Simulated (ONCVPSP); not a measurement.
**PBEsol ONCV dataset for iron (Fe), scalar-relativistic all-electron reference.**

```
Element                 : Fe (Z = 26)
Generator               : ONCVPSP 4.0.1
Type                    : optimised norm-conserving Vanderbilt (ONCV)
Functional              : PBEsol
Relativity              : scalar-relativistic
Frozen core             : [Ne] 3s2
Valence charge          : 14
Reference configuration : 3p6 3d6 4s2
Partial waves           : 4s: rc 1.95 bohr, ncon 4, nbas 9, qcut 4.3 1/bohr, 2 projectors, debl 3.3 Ha; 3p: rc 1.15 bohr, ncon 4, nbas 8, qcut 10.6 1/bohr, 2 projectors, debl 2.2 Ha; 3d: rc 1.55 bohr, ncon 4, nbas 9, qcut 10.8 1/bohr, 2 projectors, debl 0.9 Ha; f scattering state at 0.42 Ha: rc 2.05 bohr, ncon 4, nbas 9, qcut 4.7 1/bohr, 2 projectors, debl 2.7 Ha
Local potential         : polynomial inside 0.90 bohr (lpopt 5, dvloc0 6 Ha)
Core correction         : Teter function, fcfact 4, rcfact 1.25
```

In the p channel the program set the typed energies aside and used -2.202, 0.250 Ha.

All-electron outer shells of the reference configuration (PBEsol, scalar-relativistic, ld1.x):

```json
{"shell": "3s", "level (eV)": "-93.77", "outermost node (bohr)": "0.33", "outermost maximum (bohr)": "0.70"}
{"shell": "3p", "level (eV)": "-59.92", "outermost node (bohr)": "0.30", "outermost maximum (bohr)": "0.72"}
{"shell": "3d", "level (eV)": "-7.53", "outermost node (bohr)": "–", "outermost maximum (bohr)": "0.71"}
{"shell": "4s", "level (eV)": "-5.31", "outermost node (bohr)": "1.00", "outermost maximum (bohr)": "2.41"}
```

(1) Estimate the cutoffs (Ha) at which the residual kinetic energy of the hardest occupied pseudo-wave falls to 1 and 0.1 mHa per electron.

(2) Does the potential have ghost states?

(3) Which valence shell sets the plane-wave cutoff?

## Answers

(1) 43 Ha and 49 Ha.

(2) Ghosts flagged at negative energy: s at -50.4 eV; no localised positive-energy state flagged. A true bound ghost makes a file unfit for plane-wave use.

(3) 3d: 43 Ha for 1 mHa per electron, against 34 Ha for 3p.

Its largest configuration-test error is -6.1 meV (3p6 3d6 4s1). 2 of 4 tests not solved or not reliable.

Time and hardware: the ONCVPSP run behind this took 6.9 s (wall time) on one thread (processor not recorded).
